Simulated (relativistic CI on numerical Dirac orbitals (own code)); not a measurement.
**Cf88+: sensitivity of the levels to the model**

Base calculation: Dirac-Coulomb-Breit CI, KLI orbitals optimised for each configuration, model QED, unscaled Slater integrals.

CI space (outside the closed core 1s2): 2s²2p⁶, 2s²2p⁵3s, 2s²2p⁵3p, 2s²2p⁵3d, 2s2p⁶3s, 2s2p⁶3p, 2s2p⁶3d, 2s²2p⁵4s, 2s²2p⁵4p, 2s²2p⁵4d, 2s²2p⁵4f, 2s²2p⁴3s², 2s²2p⁴3s3p, 2s²2p⁴3s3d, 2s²2p⁴3p², 2s²2p⁴3p3d. Levels of other configurations are missing.

Variants: (1) P86 correlation estimate; (2) non-relativistic limit. Shifts of the energy above 2s²2p⁶ ¹S0, in eV, for the lowest level and the first level of each name with at least 55 % of one term (blank where a level changes its place among those of its configuration and J or its character, or is not in the variant):

```tsv
Level	Base	Δ(1)	Δ(2)
2s²2p⁶ ¹S0	0.0	0.0	0.0
2s²2p⁵3s ³P°2	14481.1	+1.2	+1436.9
2s²2p⁵3s ¹P°1	14494.3	+1.2	
2s²2p⁵3p ³D3	16228.4	+1.2	-148.2
2s²2p⁵3p ¹P1	16230.0	+1.2	
2s²2p⁵3p ³P2	16248.9	+1.2	
2s²2p⁵3p ¹S0	16336.0	+1.2	
2s²2p⁵3d ³P°0	16457.3	+1.1	-178.8
2s²2p⁵3d ³P°1	16470.2	+1.1	-191.7
2s²2p⁵3d ³F°4	16776.2	+1.1	-482.6
2s²2p⁵3d ³D°3	16802.0	+1.1	
2s²2p⁵3d ¹P°1	16840.0	+1.1	
2s²2p⁵3s ³P°0	19851.4	+1.2	-3933.3
2s²2p⁵3s ³P°1	19854.2	+1.2	
2s²2p⁵3p ³D1	20077.5	+1.2	
2s²2p⁵3p ³P0	20161.9	+1.2	
2s2p⁶3s ³S1	20623.3	+1.2	-4176.2
2s2p⁶3s ¹S0	20684.3	+1.2	-4206.0
2s2p⁶3p ³P°1	20864.0	+1.2	-4253.4
2s2p⁶3p ³P°0	20867.5	+1.2	-4256.8
2s²2p⁵4s ³P°2	21183.2	+1.4	+289.3
2s²2p⁵4s ¹P°1	21188.1	+1.4
```

At this charge energies of transitions that change n are usually good to better than 1 %, and those within a shell (Δn = 0) to a few per cent.

Ionisation energy from the two ground configurations alone: base 29015.7 eV. The NIST ASD value (theoretical) is 29000 eV.

LS names give the leading component of a level, which can be under half, so a name can repeat, a term be missing and a line seem to break the LS rules.

Time and hardware: 3 timed runs behind this took 0.3 to 0.85 s of wall time each, on one thread (processor not recorded).
